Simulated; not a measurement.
Stretching the Sn1–H2 bond in BrHSn (SMILES [Br][SnH]) (multiplicity 1 held, fragments rigid). Energies count from the point at 1.785 Å.
Geometry at that point (charge 0, multiplicity 1):
```xyz
3

Sn    -0.5796    -0.4836     0.7118
H     -1.7346    -1.0560    -0.5227
Br     0.8776     0.7210    -1.0019
```

| level | energy at R = 5.712 Å (kcal/mol) | cost |
|---|---|---|
| R-HF/def2-SVP | 137.48 | - |
| U-HF/def2-SVP | 43.43 | - |
| R-SCS-MP2/def2-SVP | 72.00 | - |
| U-SCS-MP2/def2-SVP | 58.69 | - |
| R-CCSD/def2-SVP | 67.30 | - |
| U-CCSD/def2-SVP | 59.61 | - |
| R-CCSD(T)/def2-SVP | 47.57 | - |
| U-CCSD(T)/def2-SVP | 59.82 | - |
| R-CCSDT/def2-SVP | 60.40 | - |
| R-CCSDT(Q)/def2-SVP | 59.95 | - |
| SC-NEVPT2 on CASSCF(2,2)/def2-SVP | 57.11 | ×1 |
| FIC-NEVPT4(SD) on CASSCF(2,2)/def2-SVP | 59.07 | ×1 |
| FIC-MRCISD on CASSCF(2,2)/def2-SVP | 59.68 | - |
| FIC-MRCISD+Q on CASSCF(2,2)/def2-SVP | 59.99 | ×1 |

The rows run from 43.43 (U-HF/def2-SVP) to 137.48 kcal/mol (R-HF/def2-SVP). In def2-SVP the value moves U-HF 43.43, U-CCSD 59.61, U-CCSD(T) 59.82, a shift of 16.39 from U-HF to U-CCSD(T). With the bond this far stretched, R-CCSD ends too high (67.30) and R-CCSD(T) too low (47.57) beside R-CCSDT(Q) (59.95) and FIC-MRCISD+Q (59.99): this is a failure of these two methods on a closed-shell reference, and neither value is the bond's true energy.

R- and RO- levels are restricted; in cc, def2 and unpolarised 6-31G sets they are followed outwards from rest. U- levels take the lowest unrestricted solution at each point, which mixes spins at long bonds. Active spaces are followed from a long bond inwards. Curves can end on different states.

Correlated levels freeze the cores. Filled d and f shells under p-block atoms count as core.

Doubts at one or more of the structures used: a restricted determinant that unrestricted orbitals would lower (R-HF/def2-SVP, R-SCS-MP2/def2-SVP, R-CCSD/def2-SVP, R-CCSD(T)/def2-SVP, R-CCSDT/def2-SVP, R-CCSDT(Q)/def2-SVP); a spin-contaminated determinant (U-HF/def2-SVP, U-SCS-MP2/def2-SVP, U-CCSD/def2-SVP, U-CCSD(T)/def2-SVP); other coupled-cluster roots lie near (R-CCSD/def2-SVP, R-CCSD(T)/def2-SVP, R-CCSDT/def2-SVP, R-CCSDT(Q)/def2-SVP); T1 above 0.05 (R-CCSD/def2-SVP, R-CCSD(T)/def2-SVP, R-CCSDT/def2-SVP, R-CCSDT(Q)/def2-SVP).

Codes used: unnamed code (Gaussian orbitals). Values without a source in brackets are computed. In def2 rows elements past Kr take small-core potentials, without spin–orbit coupling.

Costs are rough ratios of core time to FIC-NEVPT4(SD) on CASSCF(2,2)/def2-SVP (about 6 s over the structures, on one shared machine); a dash marks a level with no comparable run of its own.

The program is an electronic-structure code.
